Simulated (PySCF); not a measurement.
## Dipole moment and polarisability of `COCCC(F)(F)F`

C₄H₇F₃O.
Numbering: `[CH3:1][O:2][CH2:3][CH2:4][C:5]([F:6])([F:7])[F:8]` (hydrogens: H9, H10, H11 on C1; H12, H13 on C3; H14, H15 on C4)

Geometry (PBE0-D3(BJ)/def2-SVP, Å), atoms numbered from 1 in this order:
```
atom  x, y, z in Å
C1    -2.4412    0.6479    0.5568
O2    -1.4710   -0.2333    0.0827
C3    -0.1697    0.2308    0.2665
C4     0.7793   -0.8015   -0.3069
C5     2.2267   -0.4222   -0.1615
F6     2.5747   -0.2786    1.1244
F7     2.4989    0.7382   -0.7734
F8     3.0292   -1.3492   -0.6903
H9    -3.4263    0.1999    0.3667
H10   -2.3955    1.6292    0.0439
H11   -2.3405    0.8293    1.6453
H12    0.0502    0.3903    1.3420
H13   -0.0171    1.2058   -0.2399
H14    0.5717   -0.9484   -1.3768
H15    0.6297   -1.7680    0.1959
```

Level: B3LYP/def2-SVPD (PySCF), static field, nuclei fixed, core orbitals frozen in the response. The polarisability tensor in these axes (au):

```
x   67.44 -3.88 -2.51
y   -3.88 55.24  1.43
z   -2.51  1.43 53.58
```

What are the eigenvalues, a third of the trace, and Δα (Δα² = ½Σ(αi − αj)² over the three pairs)?

Principal values 52.74, 54.44 and 69.09 au; mean 58.76 au = 8.71 Å³ = 9.69 × 10⁻⁴⁰ C²·m²/J; Δα = 15.56 au (26 % of the mean).

What is the dipole moment, and where does it point?

(-2.15, 0.59, 0.36) D, 2.26 D in size, pointing from the negative to the positive side. Measured along this direction, the outermost atoms are F8 at the negative end and H9 at the positive end.

How large is μ²/3kT at 273 K beside α?

In Gaussian units μ²/3kT = 45.04 Å³ against 8.71 Å³, a ratio of 5.17; the Debye molar polarisation (4π/3)N_A(α + μ²/3kT) is 135.6 cm³/mol, leaving out the vibrational part.

Give the principal axes and the span of the nuclei along them.

Largest value along (0.94, -0.28, -0.18), where the nuclei span 6.71 Å; middle along (0.33, 0.84, 0.43), 2.32 Å; least along (0.03, -0.46, 0.89), 2.15 Å. The response follows the extents in order.

Estimate the molar refractivity from the static electronic polarisability.

Lorentz–Lorenz: R = (4π/3)N_A α = 2.5225 cm³/(mol·Å³) × 8.71 Å³ = 22.0 cm³/mol, in the limit of long wavelengths.

The structure is a single PBE0-D3(BJ)/def2-SVP conformer in the gas phase; no vibrational or solvent corrections.

The run behind these numbers computed excited states and ΔSCF ions as well. On one thread, Arm Neoverse N1, no GPU (shared host), this took 2.2 min of wall time.
